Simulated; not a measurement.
Values are calculated unless marked as measured or tabulated.
Q: U LXI, configuration [Ar] 3d10 4s2 4p2 (the NIST ground configuration). Level of theory: scalar-relativistic Kohn-Sham, PBEsol, spin-polarised, spherical densities, finite nucleus; open shells are filled with parallel spins first (spin-orbit coupling, left out, can overturn this in heavy ions); Fermi nuclear charge, rms radius 5.8571 fm (a radial shooting solver on a logarithmic mesh with Libxc functionals). Some entries of the table are withheld. Estimate them.

| orbital | occ. | eigenvalue (hartree) | <1/r> (bohr^-1) |
|---|---|---|---|
| 1s up | 1 | -4391.668 | 122.5 |
| 1s down | 1 | -4391.553 | 122.5 |
| 2s up | 1 | -927.5424 | 28.94 |
| 2s down | 1 | -927.4766 | 28.94 |
| 2p up | 3 | -793.6234 | 24.19 |
| 2p down | 3 | -793.5283 | 24.19 |
| 3s up | 1 | -325.8285 | 10.86 |
| 3s down | 1 | -325.7270 | 10.86 |
| 3p up | 3 | -288.2013 | (1) |
| 3p down | 3 | -288.0856 | (2) |
| 3d up | 5 | -256.8803 | 8.849 |
| 3d down | 5 | -256.7747 | 8.851 |
| 4s up | 1 | -159.8734 | 5.332 |
| 4s down | 1 | -159.3204 | 5.338 |
| 4p up | 2 | -145.7025 | (3) |
| 4p down | 0 | -145.1442 | (4) |

A: 
(1) 3p up <1/r> (bohr^-1): 9.537
(2) 3p down <1/r> (bohr^-1): 9.539
(3) 4p up <1/r> (bohr^-1): 4.830
(4) 4p down <1/r> (bohr^-1): 4.832

Run time: the calculation behind this needed 0.18 s of wall time on one thread (processor not recorded).
